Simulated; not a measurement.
The gradient vanishes at this geometry of H4S2Si2 (drawn as [SiH2]1[SiH2]SS1).

```xyz
8

Si     1.1638    -0.2533     0.0714
Si    -1.1638    -0.2533     0.0714
S     -1.0597     1.7516    -0.7262
S      1.0597     1.7516    -0.7262
H      1.8541    -0.3040     1.3871
H      1.8522    -1.1945    -0.8508
H     -1.8522    -1.1945    -0.8508
H     -1.8541    -0.3040     1.3871
```
Charge 0, spin multiplicity 1.

A frequency calculation with PBE0/def2-TZVP, restricted as run follows. What does it show?

First-order saddle, 65i cm⁻¹. Modes (cm⁻¹): 65i, 253, 341, 448, 485, 492 (the lowest ones). The lowest imaginary mode moves mainly H8, H5, H7, H6, S3. Stepping along it and relaxing lowers the energy by 0.98 kcal/mol: the bonds are kept (that point against this one: another conformation, Si–S–S–Si torsions 30° against 0°), and the point group is then C2 (minimum).
